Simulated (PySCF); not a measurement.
Computed with PySCF 2.14.0 with PBE0-D3(BJ)/def2-TZVP.

```python
import json, numpy as np
from pyscf import gto, dft
from fastk import lowrank_exchange
atoms = """
Si     1.898641    -0.487263    -0.401751
C      0.294104    -0.071235    -0.083143
Si    -0.821628     1.369192     0.278074
Si    -1.392086    -0.800362     0.190600
H      3.003569     0.496151    -0.509121
H      2.365089    -1.879925    -0.606316
H     -1.094468     2.310963    -0.837736
H     -0.598899     2.098480     1.552754
H     -2.071612    -1.399345    -0.986307
H     -1.582710    -1.636657     1.402946
"""
def scf(charge, spin, dm0=None):
    mol = gto.M(atom=atoms, basis='def2-tzvp', ecp={}, charge=charge, spin=spin, verbose=4, max_memory=5040)
    mf = dft.KS(mol, xc='pbe0').density_fit(auxbasis="def2-universal-jkfit")
    mf.disp = 'd3bj'
    mf.grids.level = 3
    mf.conv_tol = 1e-8
    mf.max_cycle = 60
    mf.kernel(dm0)
    if not mf.converged:
        mf = mf.newton().run(mf.mo_coeff, mf.mo_occ).undo_soscf()
    return mf
mf = scf(0, 0)
lowrank_exchange(mf)  # same exchange matrices as the stock routine, built faster for response steps
e, occ = np.ravel(mf.mo_energy), np.ravel(mf.mo_occ)
ev = 27.211386245988
occupied, empty = np.sort(e[occ > 0]) * ev, np.sort(e[occ == 0]) * ev
print("highest occupied levels (eV):", np.round(occupied[-6:], 3))
print("lowest empty levels (eV):", np.round(empty[:6], 3))
res = dict(converged=bool(mf.converged), energy=mf.e_tot, dispersion=float(mf.get_dispersion()) if mf.do_disp() else 0.0, nlc=bool(mf.do_nlc()), nao=mf.mol.nao, cycles=mf.cycles,
           occupied=occupied[-8:].tolist(), empty=empty[:8].tolist(), dipole=mf.dip_moment().tolist(), s2=float(mf.spin_square()[0]),
           mulliken=mf.mulliken_pop(verbose=3)[1].tolist(), meta_lowdin=mf.mulliken_meta(verbose=3)[1].tolist())
mf.grids = dft.gen_grid.Grids(mf.mol).set(level=1).build()  # coarser grid for the response steps
for singlet, n in ((True, 6), (False, 3)):
    td = mf.TDA(); td.singlet = singlet; td.nstates = n; td.conv_tol = 1e-4; td.kernel(); td.analyze(verbose=3)
    res["singlets" if singlet else "triplets"] = dict(e=(td.e * ev).tolist(), converged=np.ravel(td.converged).tolist(), f=td.oscillator_strength().tolist() if singlet else None)
dm = mf.make_rdm1()
res["vertical"] = []
for charge, spin in [(1, 1)]:
    ion = scf(charge, spin, np.array([dm / 2, dm / 2]) if dm.ndim == 2 else dm.sum(0))
    res["vertical"].append(dict(charge=charge, spin=spin, energy=ion.e_tot, converged=bool(ion.converged), s2=float(ion.spin_square()[0]), homo=float(np.ravel(ion.mo_energy)[np.ravel(ion.mo_occ) > 0].max() * ev)))
json.dump(res, open("result.json", "w"))
```

Output (fastk is a local helper that only speeds up exchange builds; the second block of atomic charges is the meta-Löwdin one):

```
nuclear repulsion = 243.916055196559
number of shells = 74
number of NR pGTOs = 283
number of NR cGTOs = 178
basis = def2-tzvp
ecp = {}

******** <class 'pyscf.df.df_jk.DFRKS'> ********
method = DFRKS
initial guess = minao
damping factor = 0
level_shift factor = 0
DIIS = <class 'pyscf.scf.diis.CDIIS'>
diis_start_cycle = 1
diis_space = 8
diis_damp = 0
SCF conv_tol = 1e-08
SCF conv_tol_grad = None
SCF max_cycles = 60
direct_scf = False
XC library pyscf.dft.libxc version 7.1.2
    S. Lehtola, C. Steigemann, M. J. T. Oliveira, and M. A. L. Marques,  SoftwareX 7, 1–5 (2018)
XC functionals = pbe0
    C. Adamo and V. Barone,  J. Chem. Phys. 110, 6158 (1999)
    M. Ernzerhof and G. E. Scuseria,  J. Chem. Phys. 110, 5029 (1999)
radial grids:
    Treutler-Ahlrichs [JCP 102, 346 (1995); DOI:10.1063/1.469408] (M4) radial grids

becke partition: Becke, JCP 88, 2547 (1988); DOI:10.1063/1.454033
grids dens level: 3
symmetrized grids: False
small_rho_cutoff = 0
Initial guess from minao.
tot grids = 130512
******** <class 'pyscf.df.df.DF'> ********
auxbasis = def2-universal-jkfit
Calc dispersion correction with DFTD3.
Parameters: xc=pbe0, version=d3bj, atm=False
init E= -909.917286759171
  HOMO = -0.264515893508268  LUMO = -0.11464099436774  gap/eV = 4.07830
cycle= 1 E= -909.641346440183  delta_E= 0.276  |g|= 0.572  |ddm|= 2.47
  HOMO = -0.177066689725528  LUMO = -0.0363223980892542  gap/eV = 3.82985
cycle= 2 E= -909.279949731635  delta_E= 0.361  |g|= 1.15  |ddm|= 1.38
  HOMO = -0.254344256123056  LUMO = -0.0798467223718511  gap/eV = 4.74832
cycle= 3 E= -909.727752986059  delta_E= -0.448  |g|= 0.104  |ddm|= 1.11
  HOMO = -0.239264872490522  LUMO = -0.0796429109121846  gap/eV = 4.34353
cycle= 4 E= -909.731073265741  delta_E= -0.00332  |g|= 0.042  |ddm|= 0.124
  HOMO = -0.244704702933827  LUMO = -0.076933142576415  gap/eV = 4.56530
cycle= 5 E= -909.731566968968  delta_E= -0.000494  |g|= 0.0107  |ddm|= 0.0447
  HOMO = -0.244348072067701  LUMO = -0.0776769649486795  gap/eV = 4.53535
cycle= 6 E= -909.731600757901  delta_E= -3.38e-05  |g|= 0.00146  |ddm|= 0.0102
  HOMO = -0.244341172463962  LUMO = -0.0773549811162724  gap/eV = 4.54393
cycle= 7 E= -909.731601470036  delta_E= -7.12e-07  |g|= 0.000418  |ddm|= 0.00233
  HOMO = -0.24438455281526  LUMO = -0.07741873553217  gap/eV = 4.54337
cycle= 8 E= -909.731601527639  delta_E= -5.76e-08  |g|= 0.000111  |ddm|= 0.00045
  HOMO = -0.24438718222819  LUMO = -0.0774170598814834  gap/eV = 4.54349
cycle= 9 E= -909.731601531446  delta_E= -3.81e-09  |g|= 2.95e-05  |ddm|= 0.000121
  HOMO = -0.244396000490417  LUMO = -0.0774169437338585  gap/eV = 4.54373
Extra cycle  E= -909.731601530782  delta_E= 6.63e-10  |g|= 5.48e-05  |ddm|= 7.24e-05
converged SCF energy = -909.731601530782
highest occupied levels (eV): [-10.604 -10.319  -9.475  -7.945  -6.94   -6.65 ]
lowest empty levels (eV): [-2.107 -0.08   0.249  0.777  1.298  1.375]
Calc dispersion correction with DFTD3.
Parameters: xc=pbe0, version=d3bj, atm=False
Dipole moment(X, Y, Z, Debye):  1.75509, -0.45488, -0.34268
 ** Mulliken atomic charges  **
charge of    0Si =      0.17807
charge of    1C =     -0.30577
charge of    2Si =      0.07280
charge of    3Si =      0.07264
charge of    4H =      0.00703
charge of    5H =      0.00708
charge of    6H =     -0.00795
charge of    7H =     -0.00799
charge of    8H =     -0.00795
charge of    9H =     -0.00796
 ** Mulliken atomic charges  **
charge of    0Si =      0.55530
charge of    1C =     -0.79624
charge of    2Si =      0.34690
charge of    3Si =      0.34718
charge of    4H =     -0.07642
charge of    5H =     -0.07647
charge of    6H =     -0.07497
charge of    7H =     -0.07507
charge of    8H =     -0.07506
charge of    9H =     -0.07517
tot grids = 39248

******** <class 'pyscf.tdscf.rks.TDA'> for <class 'pyscf.df.df_jk.DFRKS'> ********
nstates = 6 singlet
deg_eia_thresh = 1.000e-03
wfnsym = None
conv_tol = 0.0001
eigh lindep = 1e-12
eigh level_shift = 0
eigh max_cycle = 100

Excitation energies (eV)
[3.32823574 4.35908717 4.6125875  5.64401493 5.76175541 5.84499025]

** Singlet excitation energies and oscillator strengths **
Excited State   1:      3.32824 eV    372.52 nm  f=0.0033
Excited State   2:      4.35909 eV    284.43 nm  f=0.0000
Excited State   3:      4.61259 eV    268.80 nm  f=0.3654
Excited State   4:      5.64401 eV    219.67 nm  f=0.0012
Excited State   5:      5.76176 eV    215.18 nm  f=0.1197
Excited State   6:      5.84499 eV    212.12 nm  f=0.1714

******** <class 'pyscf.tdscf.rks.TDA'> for <class 'pyscf.df.df_jk.DFRKS'> ********
nstates = 3 triplet
deg_eia_thresh = 1.000e-03
wfnsym = None
conv_tol = 0.0001
eigh lindep = 1e-12
eigh level_shift = 0
eigh max_cycle = 100

Excitation energies (eV)
[2.47890741 3.06722499 4.03163409]

** Triplet excitation energies and oscillator strengths **
Excited State   1:      2.47891 eV    500.16 nm  f=0.0000
Excited State   2:      3.06722 eV    404.22 nm  f=0.0000
Excited State   3:      4.03163 eV    307.53 nm  f=0.0000

nuclear repulsion = 243.916055196559
number of shells = 74
number of NR pGTOs = 283
number of NR cGTOs = 178
basis = def2-tzvp
ecp = {}

******** <class 'pyscf.df.df_jk.DFUKS'> ********
method = DFUKS
initial guess = minao
damping factor = 0
level_shift factor = 0
DIIS = <class 'pyscf.scf.diis.CDIIS'>
diis_start_cycle = 1
diis_space = 8
diis_damp = 0
SCF conv_tol = 1e-08
SCF conv_tol_grad = None
SCF max_cycles = 60
direct_scf = False
number electrons alpha = 27  beta = 26
XC library pyscf.dft.libxc version 7.1.2
    S. Lehtola, C. Steigemann, M. J. T. Oliveira, and M. A. L. Marques,  SoftwareX 7, 1–5 (2018)
XC functionals = pbe0
    C. Adamo and V. Barone,  J. Chem. Phys. 110, 6158 (1999)
    M. Ernzerhof and G. E. Scuseria,  J. Chem. Phys. 110, 5029 (1999)
radial grids:
    Treutler-Ahlrichs [JCP 102, 346 (1995); DOI:10.1063/1.469408] (M4) radial grids

becke partition: Becke, JCP 88, 2547 (1988); DOI:10.1063/1.454033
grids dens level: 3
symmetrized grids: False
small_rho_cutoff = 0
tot grids = 130512
******** <class 'pyscf.df.df.DF'> ********
auxbasis = def2-universal-jkfit
Calc dispersion correction with DFTD3.
Parameters: xc=pbe0, version=d3bj, atm=False
init E= -909.731601530782
  alpha nocc = 27  HOMO = -0.244382150546375  LUMO = -0.0774146008679075
  beta  nocc = 26  HOMO = -0.255044414099325  LUMO = -0.244382150546376

WARN: HOMO -0.244382150546375 >= LUMO -0.244382150546376

cycle= 1 E= -909.380300178684  delta_E= 0.351  |g|= 0.21  |ddm|= 0.51
  alpha nocc = 27  HOMO = -0.49350360602053  LUMO = -0.271951431120275
  beta  nocc = 26  HOMO = -0.490503338512008  LUMO = -0.45527598768324
  HOMO = -0.490503338512  LUMO = -0.455275987683  gap/eV = 0.95859
cycle= 2 E= -909.364032896277  delta_E= 0.0163  |g|= 0.288  |ddm|= 0.542
  alpha nocc = 27  HOMO = -0.449553828597708  LUMO = -0.256782884205435
  beta  nocc = 26  HOMO = -0.446275902653223  LUMO = -0.387754985026362
  HOMO = -0.446275902653  LUMO = -0.387754985026  gap/eV = 1.59244
cycle= 3 E= -909.42115702261  delta_E= -0.0571  |g|= 0.0441  |ddm|= 0.246
  alpha nocc = 27  HOMO = -0.44821456549802  LUMO = -0.250537374780393
  beta  nocc = 26  HOMO = -0.444948099958555  LUMO = -0.375378163292119
  HOMO = -0.444948099959  LUMO = -0.375378163292  gap/eV = 1.89309
cycle= 4 E= -909.422015881218  delta_E= -0.000859  |g|= 0.0226  |ddm|= 0.0496
  alpha nocc = 27  HOMO = -0.443138908745908  LUMO = -0.247973413525553
  beta  nocc = 26  HOMO = -0.440053167338334  LUMO = -0.37246484703504
  HOMO = -0.440053167338  LUMO = -0.372464847035  gap/eV = 1.83917
cycle= 5 E= -909.422251231017  delta_E= -0.000235  |g|= 0.008  |ddm|= 0.0191
  alpha nocc = 27  HOMO = -0.444628403410935  LUMO = -0.249021920659366
  beta  nocc = 26  HOMO = -0.441522133534491  LUMO = -0.371832769800335
  HOMO = -0.441522133534  LUMO = -0.3718327698  gap/eV = 1.89634
cycle= 6 E= -909.422292474374  delta_E= -4.12e-05  |g|= 0.00217  |ddm|= 0.00833
  alpha nocc = 27  HOMO = -0.444443028153291  LUMO = -0.248800746437052
  beta  nocc = 26  HOMO = -0.441319637160351  LUMO = -0.371761084352961
  HOMO = -0.44131963716  LUMO = -0.371761084353  gap/eV = 1.89278
cycle= 7 E= -909.422296551081  delta_E= -4.08e-06  |g|= 0.000333  |ddm|= 0.00278
  alpha nocc = 27  HOMO = -0.444500662819596  LUMO = -0.248893083480297
  beta  nocc = 26  HOMO = -0.441341339261765  LUMO = -0.371713416578576
  HOMO = -0.441341339262  LUMO = -0.371713416579  gap/eV = 1.89467
cycle= 8 E= -909.422296817498  delta_E= -2.66e-07  |g|= 0.000131  |ddm|= 0.000802
  alpha nocc = 27  HOMO = -0.444511319406516  LUMO = -0.248883187976492
  beta  nocc = 26  HOMO = -0.441323482586853  LUMO = -0.371713565919485
  HOMO = -0.441323482587  LUMO = -0.371713565919  gap/eV = 1.89418
cycle= 9 E= -909.422296918241  delta_E= -1.01e-07  |g|= 8.64e-05  |ddm|= 0.000536
  alpha nocc = 27  HOMO = -0.444526929912495  LUMO = -0.248894029167705
  beta  nocc = 26  HOMO = -0.441314324919464  LUMO = -0.371711939326293
  HOMO = -0.441314324919  LUMO = -0.371711939326  gap/eV = 1.89398
cycle= 10 E= -909.422297003077  delta_E= -8.48e-08  |g|= 7.02e-05  |ddm|= 0.000575
  alpha nocc = 27  HOMO = -0.444543991660595  LUMO = -0.24890089146535
  beta  nocc = 26  HOMO = -0.441309540143617  LUMO = -0.371711862579698
  HOMO = -0.441309540144  LUMO = -0.37171186258  gap/eV = 1.89385
cycle= 11 E= -909.422297082059  delta_E= -7.9e-08  |g|= 5.69e-05  |ddm|= 0.000645
  alpha nocc = 27  HOMO = -0.444560985648632  LUMO = -0.248905122946212
  beta  nocc = 26  HOMO = -0.441308833530304  LUMO = -0.371716451767607
  HOMO = -0.44130883353  LUMO = -0.371716451768  gap/eV = 1.89371
cycle= 12 E= -909.42229714373  delta_E= -6.17e-08  |g|= 4.91e-05  |ddm|= 0.000609
  alpha nocc = 27  HOMO = -0.444585807031228  LUMO = -0.248911624869379
  beta  nocc = 26  HOMO = -0.44130401744599  LUMO = -0.371716506089708
  HOMO = -0.441304017446  LUMO = -0.37171650609  gap/eV = 1.89357
cycle= 13 E= -909.422297228812  delta_E= -8.51e-08  |g|= 3.52e-05  |ddm|= 0.00114
  alpha nocc = 27  HOMO = -0.444609189878861  LUMO = -0.248915145822291
  beta  nocc = 26  HOMO = -0.441306857191393  LUMO = -0.371720395592632
  HOMO = -0.441306857191  LUMO = -0.371720395593  gap/eV = 1.89354
cycle= 14 E= -909.422297270385  delta_E= -4.16e-08  |g|= 2.04e-05  |ddm|= 0.00094
  alpha nocc = 27  HOMO = -0.444617324520667  LUMO = -0.248913044082144
  beta  nocc = 26  HOMO = -0.441306013495442  LUMO = -0.371720391261661
  HOMO = -0.441306013495  LUMO = -0.371720391262  gap/eV = 1.89352
cycle= 15 E= -909.422297283129  delta_E= -1.27e-08  |g|= 1.14e-05  |ddm|= 0.000542
  alpha nocc = 27  HOMO = -0.444624050970656  LUMO = -0.248911484171323
  beta  nocc = 26  HOMO = -0.441308499928244  LUMO = -0.371723332602134
  HOMO = -0.441308499928  LUMO = -0.371723332602  gap/eV = 1.89351
cycle= 16 E= -909.422297286463  delta_E= -3.33e-09  |g|= 4.45e-06  |ddm|= 0.000339
  alpha nocc = 27  HOMO = -0.444623352140468  LUMO = -0.248911170587586
  beta  nocc = 26  HOMO = -0.441308152207931  LUMO = -0.371722159913226
  HOMO = -0.441308152208  LUMO = -0.371722159913  gap/eV = 1.89353
Extra cycle  E= -909.422297286511  delta_E= -4.8e-11  |g|= 4.39e-06  |ddm|= 1.3e-05
converged SCF energy = -909.422297286511  <S^2> = 0.75335395  2S+1 = 2.0033511
```

Cost: around 120 core-seconds (rough).
